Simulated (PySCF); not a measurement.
**Checking a proposed structure**

A compound C6H13NOSi gives the data below (simulated from a calculation) and was assigned the structure `C/N=C/[C@@H]1COCC[SiH2]1`.

13C{1H} NMR (computed): δ 185.2 (C), 144.9 (CH2), 46.7 (CH), 34.2 (CH), 26.0 (CH3), 24.4 (CH3).

1H NMR (400 MHz, computed): δ 7.53 (d, 1H), 7.12 (d, 1H), 3.82 (d, 3H), 2.41 (m, 1H), 1.58 (m, 1H), 1.15 (d, 3H), 1.06 (d, 3H).

Isolated molecule, fast rotation and ring inversion assumed for equivalent nuclei, a single conformation, non-relativistic. Geometry: GFN2-xTB; σ from GIAO-PBE0/pcSseg-1; PySCF 2.14.

Shifts are taken against calculated references (same method and geometry level): 1H, 13C vs TMS.

**Question.** Compare with the shifts computed for the proposed structure, pairing carbons in order of shift.

**Answer.** Structure with atom numbers: `[CH3:1]/[N:2]=[CH:3]/[C@@H:4]1[CH2:5][O:6][CH2:7][CH2:8][SiH2:9]1` (H(Xn): hydrogen on atom n).

```csv
atom,computed for proposal,given list,difference
C3,164.9,185.2,-20.3
C5,74.2,144.9,-70.7
C7,71.2,46.7,+24.5
C1,51.4,34.2,+17.2
C4,36.3,26.0,+10.3
C8,11.2,24.4,-13.2
```

The rms difference is 33.1 ppm and the largest -70.7 ppm at C5 (sp3 CH2 bonded to O). The carbon types in order of shift don't match either: CH, CH2, CH2, CH3, CH, CH2 for the proposal against C, CH2, CH, CH, CH3, CH3 in the data. The proposal doesn't fit.

**Question.** Which isomer fits?

**Answer.** SMILES CC([C@@H](C(N=C)=O)[SiH3])C.

- Carbon types of the structure: 1 × C, 2 × CH, 1 × CH2, 2 × CH3, leaving 3 H on heteroatoms.
- δC 185.2: amide carbonyl carbon; lone-pair donation from the attached heteroatom keeps it upfield of a ketone carbonyl.
- δC 144.9: C=N carbon.
- δC 26.0, 24.4: methyl carbon; a saturated carbon with 1 carbon neighbour and no heteroatom attached.
- δH 1.15, 1.06: hydrogen on a methyl carbon; far from electronegative atoms and π systems.

Other isomers checked: O=C1CCC(N[SiH3])CC1 (rms 41.1 ppm); CNC(=O)/C=C/[SiH](C)C (rms 44.2 ppm).

The data come from this structure; uniqueness wasn't tested.

Shifts are as computed. Against solution values, carbons near 30 ppm lie about +3 ppm off and those near 130 ppm about +5 ppm. Of 1211 compounds with measured shifts, 218 miss one by over three times the rms of a fit or turn the order of signals round; such compounds aren't used in these exercises. No couplings were computed; multiplicities are counted from neighbouring protons, with m where these are inequivalent, close in shift, in a saturated or five-membered ring or joined by F or P, and br s for small geminal =CH2 splittings.

Time and hardware: 4 timed runs behind this (PBE0/pcSseg-1 NMR shielding; inputs of 22 atoms) took 59 s to 2.9 min of wall time each, on one thread of Arm Neoverse V1 or Intel Xeon at 2.5 GHz (where recorded). Some hosts were shared with other jobs, which can slow a run.
